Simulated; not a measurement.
Input (r2SCAN/def2-TZVPD):

Input:
```yaml
crystal:
  periodic: [false, false, false]
  atoms:
    - {symbol: C, position_ang: [-1.95978446, -0.36524664, -0.65455710]}
    - {symbol: C, position_ang: [-0.98150458, -0.06848498, 0.18115754]}
    - {symbol: F, position_ang: [-1.13887805, 0.94419210, 1.07339921]}
    - {symbol: C, position_ang: [0.36735416, -0.69404615, 0.28983652]}
    - {symbol: C, position_ang: [1.47529229, 0.23971068, -0.16856234]}
    - {symbol: O, position_ang: [2.40048314, -0.11585815, -0.84640123]}
    - {symbol: H, position_ang: [-1.83321235, -1.16215141, -1.37126673]}
    - {symbol: H, position_ang: [-2.89412056, 0.17637665, -0.63334091]}
    - {symbol: H, position_ang: [0.42220900, -1.61484515, -0.28761002]}
    - {symbol: H, position_ang: [0.56052781, -0.93139823, 1.34336290]}
    - {symbol: H, position_ang: [1.38248915, 1.28955711, 0.17222401]}
basis:
  gaussian:
    orbitals: def2-TZVPD
hamiltonian:
  xc: {name: r2SCAN}
total_charge: 1
magnetization: {spin_polarized: true, initial_magnetization: 1}
```

Output:

```
Functional definition: r2SCAN
integrals: 0.21 GiB planned
1332 factors; their error is unknown
mean field: 2.00 GiB planned
mean field evaluation 1: about -8971.2300 eV, gradient 5.3e1 eV
mean field evaluation 2: about -8966.5421 eV, gradient 6.3e1 eV
mean field evaluation 4: about -8981.7225 eV, gradient 9.0e0 eV
mean field evaluation 8: about -8982.2060 eV, gradient 4.0e-1 eV
mean field evaluation 16: about -8982.1663 eV, gradient 1.8e-2 eV
mean field evaluation 32: about -8981.3059 eV, gradient 6.9e-3 eV
mean field -8982.16628581 eV, -330.0885226725 hartree, gradient 7.8e-5 eV, S^2 0.763017; 1 other end points of the search recorded, 0 dependent functions left out
reference -8982.16630470 eV, -330.0885233669 hartree; 23, 22 occupied and 250, 251 virtual orbitals, 1332 factors
Total energy: -8982.16630470 eV, -330.0885233669 hartree
```

This state (charge 1, doublet) is run at the relaxed geometry of the species with charge 0 and multiplicity 1.
